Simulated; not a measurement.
mer-MnCl3(THF)3 (C₁₂H₂₄Cl₃MnO₃) was relaxed with PBE-D4 (def2-SVP) in these states: neutral quintet, neutral triplet. The geometries follow in no particular order.

Single mean-field runs in def2-SVP are fitted with def2-universal-jkfit.

A:

Cartesian coordinates in Å:
```
Mn 0.3663 -0.2295 0.3725
Cl -0.8860 -0.0386 2.2598
Cl 1.5093 -0.2087 -1.6082
Cl 1.8539 -1.5707 1.3571
O -1.0525 0.9407 -0.5702
C -1.6242 0.6254 -1.8738
C -2.7874 1.6033 -2.0308
C -2.3394 2.7987 -1.1764
C -1.6953 2.1059 0.0166
H -1.9182 -0.4423 -1.8632
H -0.8212 0.7653 -2.6262
H -2.9714 1.8632 -3.0915
H -3.7228 1.1694 -1.6201
H -1.5905 3.4101 -1.7223
H -3.1734 3.4628 -0.8769
H -0.9092 2.6832 0.5376
H -2.4348 1.7571 0.7682
O 1.3308 1.8230 0.9912
C 2.2559 2.4952 0.1142
C 3.6243 1.9219 0.4941
C 3.4708 1.5892 2.0030
C 1.9754 1.8288 2.2867
H 2.1956 3.5921 0.3100
H 1.9435 2.2786 -0.9239
H 3.7981 0.9976 -0.0904
H 4.4486 2.6309 0.2831
H 3.7327 0.5321 2.1960
H 4.1061 2.2289 2.6469
H 1.4832 1.0505 2.8974
H 1.7997 2.8244 2.7546
O -0.8477 -2.0959 -0.3475
C -1.6553 -2.7867 0.6499
C -1.6454 -4.2562 0.2386
C -0.2530 -4.3869 -0.3931
C -0.1354 -3.0748 -1.1586
H -2.6598 -2.3177 0.6650
H -1.1872 -2.6305 1.6438
H -1.8065 -4.9317 1.1020
H -2.4363 -4.4667 -0.5129
H 0.5271 -4.4262 0.3955
H -0.1393 -5.2743 -1.0460
H 0.9012 -2.7143 -1.2962
H -0.6304 -3.1268 -2.1556
```

B:

```xyz
43

Mn    0.157    0.361    0.428
Cl    2.017    1.263   -0.558
Cl   -1.652   -0.821    1.244
Cl    0.057    1.888    2.065
O     0.152   -1.010   -1.109
C    -1.025   -1.284   -1.918
C    -0.507   -2.107   -3.099
C     0.754   -2.769   -2.524
C     1.327   -1.650   -1.666
H    -1.474   -0.314   -2.209
H    -1.743   -1.826   -1.270
H    -1.260   -2.832   -3.464
H    -0.236   -1.445   -3.947
H     0.484   -3.643   -1.894
H     1.464   -3.112   -3.302
H     1.959   -1.978   -0.819
H     1.898   -0.897   -2.251
O     1.475   -0.893    1.408
C     1.092   -2.129    2.064
C     0.951   -1.740    3.535
C     1.979   -0.589    3.710
C     2.477   -0.303    2.284
H     1.916   -2.859    1.896
H     0.159   -2.478    1.589
H    -0.079   -1.371    3.703
H     1.135   -2.598    4.210
H     1.487    0.311    4.126
H     2.820   -0.868    4.374
H     2.552    0.764    2.016
H     3.441   -0.811    2.063
O    -1.091    1.609   -0.698
C    -0.531    2.863   -1.212
C    -1.743    3.733   -1.507
C    -2.677    3.350   -0.355
C    -2.476    1.843   -0.260
H     0.103    2.606   -2.080
H     0.115    3.297   -0.421
H    -1.481    4.810   -1.527
H    -2.195    3.470   -2.488
H    -2.338    3.830    0.587
H    -3.738    3.621   -0.525
H    -2.587    1.427    0.756
H    -3.137    1.279   -0.953
```

Q: Judge from the bond lengths which geometry belongs to which state (an estimate).

A: A is the neutral quintet (Mn1–O18 2.351 Å, Mn1–O31 2.340 Å, Mn1–Cl3 2.287 Å); B is the neutral triplet (Mn1–O18 2.066 Å, Mn1–O31 2.094 Å, Mn1–Cl3 2.310 Å).

At PBE-D4/def2-SVP the charge 0 triplet is spin-contaminated (final ⟨S²⟩ up to 2.29, 2.00 for a pure state). At PBE0-D4/def2-TZVP a quintet lies 1.31 eV below the neutral triplet. The name describes the quintet; other states may take another shape.

Time and hardware: of two timed runs behind this (PBE-D4/def2-SVP relaxation; inputs of 43 atoms), the shorter needed 58 s of wall time and the longer 68 s, on one NVIDIA H100 GPU, with 2 threads of AMD EPYC 7R13. Launch command: `dft run in.yaml --threads 2 --pin off --events-out ev --progress --plain --max-ram 22528MiB --backend cuda --devices 0, --max-vram 18GiB`. The hosts and some GPUs were shared, and the program was a development build.
